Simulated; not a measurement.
Nb(NEt)Cl3 (C₂H₅Cl₃NNb) was relaxed with B3LYP-D4 (def2-SVP) in these states: neutral singlet, neutral triplet. The geometries follow in no particular order.

In the def2 sets Nb takes a core potential; there is no spin–orbit coupling.

A:

Cartesian coordinates in Å:
```
Nb -1.901 0.000 -1.018
N -0.570 0.261 0.060
C 0.562 0.439 0.918
C 1.777 -0.362 0.443
H 0.803 1.518 0.959
H 0.277 0.139 1.942
H 2.627 -0.201 1.124
H 1.548 -1.438 0.420
H 2.077 -0.051 -0.569
Cl -3.657 1.279 -0.221
Cl -2.357 -2.268 -0.950
Cl -1.186 0.686 -3.109
```

B:

Cartesian coordinates in Å:
```
Nb -0.473 -0.350 2.102
N -0.607 0.306 0.304
C -0.499 0.662 -1.046
C 0.774 0.001 -1.642
H -1.380 0.312 -1.619
H -0.413 1.761 -1.160
H 0.853 0.283 -2.702
H 1.671 0.345 -1.108
H 0.710 -1.094 -1.563
Cl -1.967 0.059 3.829
Cl 1.635 0.374 2.783
Cl -0.305 -2.658 1.822
```

Judge from the bond lengths which geometry belongs to which state (an estimate).

A is the neutral singlet (Nb1–N2 1.733 Å, N2–C3 1.431 Å, C3–C4 1.530 Å); B is the neutral triplet (Nb1–N2 1.919 Å, N2–C3 1.400 Å, C3–C4 1.553 Å).

Cost: of two timed runs behind this (B3LYP-D4/def2-SVP relaxation; inputs of 12 atoms), the shorter took 18 s of wall time and the longer 64 s, on 4 threads of Arm Neoverse V2. Launch command: `dft run in.yaml --threads 4 --pin off --events-out ev --progress --plain --max-ram 8704MiB`. The hosts were shared, and the program was a development build.
